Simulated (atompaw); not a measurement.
## Pseudopotential generation for Th: PAW (atompaw), PBE, scalar-relativistic.

```json
{"Element": "thorium (Th)", "Generator": "atompaw 4.2.0.5", "Type": "PAW", "Functional": "PBE", "Relativity": "scalar-relativistic", "Frozen core": "[Xe] 4f14 5d10", "Valence charge": "12", "Reference configuration": "5f0 6s2 6p6 6d2 7s1 7p0 (charge +1)", "Partial waves": "6s (bound): rc 2.30 bohr; 7s (bound): rc 2.60 bohr; 6p (bound): rc 2.40 bohr; 7p (bound, empty): rc 1.00 bohr; 6d (bound): rc 3.00 bohr; 6d channel at 2.2 Ry: rc 3.00 bohr; 5f (bound, empty): rc 1.40 bohr; 5f channel at 0.5 Ry: rc 1.40 bohr", "Local potential": "vpsmatchnc scheme with l = 4 at 1 Ry, radius 2.55 bohr", "Core correction": "smooth core density matched at 2.40 bohr", "Augmentation charge": "sinc compensation charge, radius 2.75 bohr; PAW radius 3.00 bohr; waves and projectors: custom rrkj vanderbiltortho"}
```

Question: Does the generator finish with these settings?

Answer: No. atompaw 4.2.0.5 stopped with "atompaw: The overlap operator has at least one negative eigenvalue!": the overlap operator built from these waves and projectors is not positive definite.

Run time: the atompaw run behind this lasted 18 s of wall time on one thread (processor not recorded).
